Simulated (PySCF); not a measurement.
What settings do to a single point of Lu2H6

The sound run of Lu2H6 (singlet in the valence; each metal's 4f electrons, 14 of them, lie in its core potential, out of spins and levels) uses PySCF 2.14.0, RKS r2SCAN, Lu lcecp-1-SVP with ECP60, H def2-SVP; non-relativistic Hamiltonian with scalar-relativistic core potentials where named; density fitting; no spin-orbit coupling, grid (50, 194), threshold 1e-8 Eh and 55 cycles, at the relaxed geometry:

```xyz
8

Lu    0.0000    0.0000    1.7168
Lu    0.0000    0.0000   -1.7168
H     1.2410    0.0000    0.0000
H    -1.2410    0.0000    0.0000
H     0.0000    1.6417    2.7725
H     0.0000   -1.6417    2.7725
H     0.0000    1.6417   -2.7725
H     0.0000   -1.6417   -2.7725
```

There Lu1 has a Mulliken charge of 0.82 e and the dipole about the centre of mass is 0.00 D. Each run below changes one thing and starts from free metal ions and neutral atoms unless it says otherwise; with 55 cycles, smearing, a level shift and second-order steps follow where DIIS fails, and their cycles count. Energy shifts count from the sound run. On f atoms grids over 110 angular points are at least (60, 302).

| change | outcome | cycles | energy shift (eV) | largest force component (eV/Å) | charge on Lu1 (e) | dipole about the centre of mass (D) |
| --- | --- | --- | --- | --- | --- | --- |
| start from a density of up to 30 smeared cycles (not counted) | converged | 6 | 0.0000 | 0.01 | 0.82 | 0.00 |
| all coordinates × 0.94 | converged | 7 | 0.49 | 1.07 | 0.78 | 0.00 |
| H5 put 0.5 Å from Lu1, limit 87 cycles | converged | 10 | 111.77 | 462.46 | 1.64 | 6.54 |

Question: How does the run with this change end: grid (10, 14)?

Answer: outcome converged, cycles 8, energy shift (eV) -7.89, largest force component (eV/Å) 1.82, charge on Lu1 (e) 0.84, dipole about the centre of mass (D) 0.00.

Unsound on purpose, so not properties of the compound: grid (10, 14); H5 put 0.5 Å from Lu1, limit 87 cycles.

Forces carry noise of the integration grid, about 0.01 to 0.03 eV/Å.

No frequency check is given that shows the relaxed geometry to be a minimum. An lcecp potential fixes the number of 4f electrons, so in runs with it no electron can move into or out of that shell.

Time and hardware: 6 timed runs behind this (inputs of 8 atoms) took 3.6 to 42 s of wall time each (median 6.7 s), on 2 threads of Arm Neoverse V2. The hosts were shared, so the times are rough.
